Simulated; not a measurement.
A set of 12 reactions (silylene extrusion), with CCSD(T)/CBS values in kJ/mol:

| reaction | ΔE |
| --- | --- |
| `O[SiH2]C[SiH2]F` → `OC[SiH2]F` + `[SiH2]` | 451.9 |
| `N[SiH2]/C=C/[SiH3]` → `C=C[SiH2]N` + `[SiH2]` | 236.0 |
| `CC(C)[Si](F)(F)C(C)C` → `F[Si]F` + `CC(C)C(C)C` | 178.2 |
| `C=N[SiH](N)F` → `N[Si]F` + `C=N` | 184.9 |
| `OC(Cl)C[SiH3]` → `CC(O)Cl` + `[SiH2]` | 228.4 |
| `O[SiH2]C[SiH2]F` → `C[SiH2]F` + `O[SiH]` | 192.0 |
| `F[SiH2][S][GeH3]` → `[SH][GeH3]` + `F[SiH]` | 277.9 |
| `[SiH3][SiH](Cl)Br` → `[SiH3]Cl` + `[SiH]Br` | 197.3 |
| `CS[SiH](C)Cl` → `C[Si]Cl` + CH₃SH | 260.4 |
| `CC(C)[Si](F)(F)C(C)C` → `CC(C)F` + `CC(C)[Si]F` | 417.2 |
| `CC([SiH3])=[Se]` → `CC=[Se]` + `[SiH2]` | 234.3 |
| `C[Si](N)(Cl)Br` → `Cl[Si]Br` + CH₃NH₂ | 309.6 |

Isolated molecules relaxed with PBE0-D4/def2-TZVP; ΔE leaves out vibrations. CCSD(T)/CBS adds triple-zeta CCSD(T) − MP2 to the extrapolated MP2 energy (def2 sets, frozen cores). This one scheme is used for every species. Functionals use def2-TZVPP. B3LYP here is the variant with VWN-RPA as its local correlation; programs differ in this. For Br, Ge, Se outer-core shells are correlated without core-valence functions, which leaves a few kJ/mol of doubt a bond. Scalar relativity is left out up to krypton. One conformer a species, not always the lowest.

Task: Give the mean, mean absolute and largest difference (level minus CCSD(T)/CBS, kJ/mol) for: PBE-D4, B3LYP-D4, ωB97M-V, r2SCAN, B3LYP, HF/def2-TZVPP, MP2/def2-TZVPP, SCS-MP2/def2-TZVPP, CCSD(T)/def2-TZVPP, HF/def2-QZVPP, MP2/def2-QZVPP, SCS-MP2/def2-QZVPP, MP2/CBS(def2), CCSD/CBS(def2). (Estimate.)

Result: the program gave:
| level | mean | mean absolute | largest |
| --- | --- | --- | --- |
| PBE-D4 | -6.8 | 9.8 | -24.7 |
| B3LYP-D4 | -9.6 | 9.6 | -19.4 |
| ωB97M-V | -8.0 | 8.0 | -12.2 |
| r2SCAN | 12.3 | 12.3 | 18.0 |
| B3LYP | -27.3 | 27.3 | -43.4 |
| HF/def2-TZVPP | -17.7 | 18.6 | -28.6 |
| MP2/def2-TZVPP | 13.8 | 13.8 | 20.8 |
| SCS-MP2/def2-TZVPP | 0.3 | 1.8 | -6.3 |
| CCSD(T)/def2-TZVPP | -7.0 | 7.0 | -9.9 |
| HF/def2-QZVPP | -17.5 | 18.4 | -28.9 |
| MP2/def2-QZVPP | 17.9 | 17.9 | 27.2 |
| SCS-MP2/def2-QZVPP | 4.8 | 5.1 | 9.3 |
| MP2/CBS(def2) | 20.8 | 20.8 | 30.8 |
| CCSD/CBS(def2) | -3.0 | 3.1 | -6.3 |

The largest T1 diagnostic in the set is 0.016, for `O[SiH]` (customary mark 0.02).

CCSD(T)/CBS is a level of theory with its own doubt, and the functionals carry their triple-zeta basis error, so these figures describe this set and don't rank the functionals.

Wall-clock times of runs on species here (3 to 23 atoms): PBE-D4/def2-TZVPP single point (31 runs), 0.3 to 6 s each on 2 to 4 threads, plus one NVIDIA H100 GPU for 2 of the runs; B97M-V/def2-TZVPP single point (30 runs), 0.65 to 21 s each on 2 to 4 threads, plus one NVIDIA H100 GPU for 2 of the runs; PBE0-D4/def2-TZVP relaxation (31 runs), 1.3 s to 2.4 min each on 2 to 4 threads, plus one NVIDIA H100 GPU for 2 of the runs; PBE0-D4/def2-TZVP vibrational analysis (28 runs), 0.9 s to 5.3 min each on 2 to 4 threads. They ran on various AMD EPYC, Arm Neoverse and Intel Xeon processors (where recorded). Some hosts and some GPUs were shared, and the program was a development build.
